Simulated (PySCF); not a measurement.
Ga2(mu-H)2(F)4 (F₄Ga₂H₂), SMILES [F][GaH][F].[F][GaH][F] (of the two monomers; the molecule is their bridged dimer), neutral, multiplicity 1.

Coordinates come from a PBE0-D3(BJ)/def2-SVP optimisation. The isomer is the one that the SMILES or the coordinates give; other isomers of the formula were not compared.

The numbers are results of TDA-LC-ωPBE/def2-SVPD (PySCF), not measurements.

Vertical excitations. Gas-phase values at a fixed geometry. State labels are in the subgroup C2h.

```
state  symmetry  energy (eV)  λ (nm)      f                                                                    main pairs
-----  --------  -----------  ------  -----  ----------------------------------------------------------------------------
S1           Bg         9.05     137  0.000                                          HOMO→LUMO+1 75 %, HOMO−1→LUMO+4 17 %
S2           Au         9.38     132  0.126                                          HOMO−1→LUMO+1 49 %, HOMO→LUMO+4 28 %
S3           Bu         9.38     132  0.418         HOMO→LUMO 31 %, HOMO−3→LUMO 18 %, HOMO−1→LUMO+5 16 %, HOMO→LUMO+3 8 %
S4           Ag         9.39     132  0.000        HOMO−1→LUMO 27 %, HOMO→LUMO+5 18 %, HOMO→LUMO+2 12 %, HOMO−5→LUMO 12 %
S5           Bg         9.59     129  0.000                      HOMO−2→LUMO 51 %, HOMO−4→LUMO+5 18 %, HOMO−4→LUMO+2 11 %
S6           Au         9.74     127  0.207  HOMO−4→LUMO 36 %, HOMO−2→LUMO+5 18 %, HOMO−2→LUMO+2 13 %, HOMO−1→LUMO+1 10 %
S7           Bu         9.83     126  0.515          HOMO→LUMO+3 25 %, HOMO→LUMO 17 %, HOMO−3→LUMO 15 %, HOMO→LUMO+6 13 %
S8           Bu        10.17     122  0.223    HOMO−2→LUMO+1 36 %, HOMO→LUMO+6 14 %, HOMO−3→LUMO 10 %, HOMO−4→LUMO+4 10 %
S9           Bg        10.18     122  0.000                                        HOMO−3→LUMO+1 69 %, HOMO−5→LUMO+4 14 %
S10          Ag        10.19     122  0.000    HOMO−5→LUMO 20 %, HOMO−4→LUMO+1 17 %, HOMO−3→LUMO+5 13 %, HOMO→LUMO+5 12 %
T1           Bu         7.78     159      0                          HOMO→LUMO 41 %, HOMO→LUMO+3 18 %, HOMO−1→LUMO+5 16 %
T2           Ag         7.91     157      0       HOMO−1→LUMO 30 %, HOMO→LUMO+5 27 %, HOMO−1→LUMO+3 13 %, HOMO→LUMO+7 5 %
T3           Bg         8.12     153      0                                          HOMO→LUMO+1 63 %, HOMO−1→LUMO+4 19 %
T4           Au         8.27     150      0                                          HOMO−1→LUMO+1 45 %, HOMO→LUMO+4 33 %
```
Triplets are in the Tamm–Dancoff approximation.
